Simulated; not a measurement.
Reactions of H$_{2}$O$_{2}$S$_{2}$W, SMILES `[OH][W]([OH])(=[S])=[S]`.

Computed with an electronic-structure code on PBE0-D4/def2-TZVP structures; ΔE is electronic, products minus reactants. CBS: MP2 limit from def2 TZ/QZ plus the TZ coupled-cluster correction, frozen cores. This one scheme is used for every species. Double bonds are as drawn, so ΔE can hold a change between cis and trans. Functionals use def2-TZVPP. def2 core potentials past Kr. For Ge, In, W outer-core shells are correlated without core-valence functions, which leaves a few kJ/mol of doubt a bond. Scalar relativity is left out up to krypton. Each species was taken in one conformer, which may not be the lowest.

```
                                                                                                   reaction  CCSD(T)/CBS(def2) (kJ/mol)
                                           `[OH][W]([OH])(=[S])=[S]` + H–F → `[OH][W]([F])(=[S])=[S]` + H₂O                         -18
`[OH][W]([OH])(=[S])=[S]` + `[F][Ge]1([F])[CH2][O]1` → `[OH][W]([F])(=[S])=[S]` + `[OH][Ge]1([F])[CH2][O]1`                          -5
            `[OH][W]([OH])(=[S])=[S]` + `C[N](C)[InH][SH]` → `C[N](C)[W]([OH])(=[S])=[S]` + `[OH][InH][SH]`                         -26
              `[OH][W]([OH])(=[S])=[S]` + `C[N](C)[Ge][Cl]` → `[OH][W](=[S])(=[S])[Cl]` + `C[N](C)[Ge][OH]`                          25
                             `[OH][W]([OH])(=[S])=[S]` + `F/C=C/Cl` → `[OH][W](=[S])(=[S])[Cl]` + `O/C=C\F`                         -33
                                          `[OH][W]([OH])(=[S])=[S]` + HCl → `[OH][W](=[S])(=[S])[Cl]` + H₂O                         -34
                                     `[OH][W]([OH])(=[S])=[S]` + `CNC` → `C[N](C)[W]([OH])(=[S])=[S]` + H₂O                           ?
      `[OH][W]([OH])(=[S])=[S]` + `C#CO[CH2][AlH][CH3]` → `[CH3][W]([OH])(=[S])=[S]` + `C#CO[CH2][AlH][OH]`                           ?
                                         `[OH][W]([OH])(=[S])=[S]` + NH₃ → `[NH2][W]([OH])(=[S])=[S]` + H₂O                          14
                                         `[OH][W]([OH])(=[S])=[S]` + CH₄ → `[CH3][W]([OH])(=[S])=[S]` + H₂O                           ?
```

Problem. Fill in the missing values. (Estimate.)

Solution. Computed: `[OH][W]([OH])(=[S])=[S]` + `CNC` → `C[N](C)[W]([OH])(=[S])=[S]` + H₂O: -10.1 kJ/mol; `[OH][W]([OH])(=[S])=[S]` + `C#CO[CH2][AlH][CH3]` → `[CH3][W]([OH])(=[S])=[S]` + `C#CO[CH2][AlH][OH]`: -42.5 kJ/mol; `[OH][W]([OH])(=[S])=[S]` + CH₄ → `[CH3][W]([OH])(=[S])=[S]` + H₂O: +97.6 kJ/mol.

Largest T1 diagnostic: 0.023, for `[OH][W]([OH])(=[S])=[S]`.

Wall-clock times of runs on species here (2 to 14 atoms): PBE0-D4/def2-TZVPP single point (22 runs), 0.15 to 12 s each on 2 to 4 threads, plus one NVIDIA H100 GPU for 2 of the runs; PBE0-D4/def2-TZVP relaxation (22 runs), 0.65 s to 1.7 min each on 2 to 4 threads, plus one NVIDIA H100 GPU for 2 of the runs; CCSD(T)/def2-TZVPP single point (22 runs), 0.25 s to 17 min each on 2 to 4 threads, plus one NVIDIA H100 GPU for 3 of the runs; PBE0-D4/def2-TZVP vibrational analysis (19 runs), 0.8 s to 8.3 min each on 2 to 4 threads, plus one NVIDIA H100 GPU for one of the runs. They ran on various AMD EPYC, Arm Neoverse and Intel Xeon processors (where recorded). Some hosts and some GPUs were shared, and the program was a development build.
